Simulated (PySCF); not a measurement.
# Finite-field polarisability of Te²⁺ (tellurium, charge +2)

[Kr] 4d10 5s2 5p2, high-spin 3P determinant. Computed with PySCF 2.14 in aug-cc-pVDZ-PP with ECP28MDF, with a scalar-relativistic core potential. Frozen: 4s2 4p6 4d10. Energy changes in a uniform field (μhartree):

```json
{"axis": "x", "F (au)": "0.0036", "HF": "-100.980", "MP2": "-98.107", "CCSD": "-96.819", "CCSD(T)": "-96.856"}
{"axis": "x", "F (au)": "0.0072", "HF": "-403.930", "MP2": "-392.440", "CCSD": "-387.285", "CCSD(T)": "-387.435"}
{"axis": "y", "F (au)": "0.0036", "HF": "-101.037", "MP2": "-98.769", "CCSD": "-97.616", "CCSD(T)": "-97.646"}
{"axis": "y", "F (au)": "0.0072", "HF": "-404.202", "MP2": "-395.133", "CCSD": "-390.522", "CCSD(T)": "-390.638"}
```

By symmetry the remaining axis equals y.

Problem. Derive α along x at CCSD(T) from the two fields.

Solution. With ΔE = −αF²/2 − γF⁴/24, α = −(16 ΔE(F) − ΔE(2F))/(6F²) = 14.95 bohr³.

Problem. And the mean polarisability at each level?

Solution. The components xx, yy, zz at CCSD(T) are 14.95, 15.07, 15.07, the third axis being equal by symmetry to one of the two computed. Means: HF 15.59, MP2 15.21, CCSD 15.02, CCSD(T) 15.03 bohr³.

A double-zeta set is small for polarisabilities.
